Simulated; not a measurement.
The numbers below are computed, except where a source is named.
Task: The lawrencium ion Lr3+, configuration [Rn] 5f10 7s2 7p2 (not the ground configuration). Level of theory: scalar-relativistic Kohn-Sham, PBE, spin-unpolarised, spherical densities, finite nucleus; Fermi nuclear charge, rms radius 5.95 fm (estimated from 0.836 A^(1/3) + 0.57 fm) (a radial shooting solver on a logarithmic mesh with Libxc functionals). Some entries of the table are withheld. Estimate them.

orbital  occ.  eigenvalue (eV)  <1/r> (bohr^-1)
1s          2              (1)            153.0
2s          2        -30151.21            36.14
2p          6        -23897.43            27.99
3s          2              (2)            13.14
3p          6        -6234.965            10.90
3d         10        -5016.624            9.952
4s          2        -2196.615            5.762
4p          6        -1646.160            4.889
4d         10        -1181.731            4.403
4f         14        -721.4905            4.062
5s          2        -564.8972            2.690
5p          6        -385.9549              (3)
5d         10        -223.2052            1.926
6s          2        -126.3111            1.200
6p          6         -79.3888           0.9598
5f         10         -72.2120            1.462
7s          2         -35.3418           0.5203
7p          2         -24.4274           0.4145

Result: 
(1) 1s eigenvalue (eV): -153813.7
(2) 3s eigenvalue (eV): -7928.266
(3) 5p <1/r> (bohr^-1): 2.270

Run time: the calculation behind this took 0.15 s on one thread (processor not recorded).
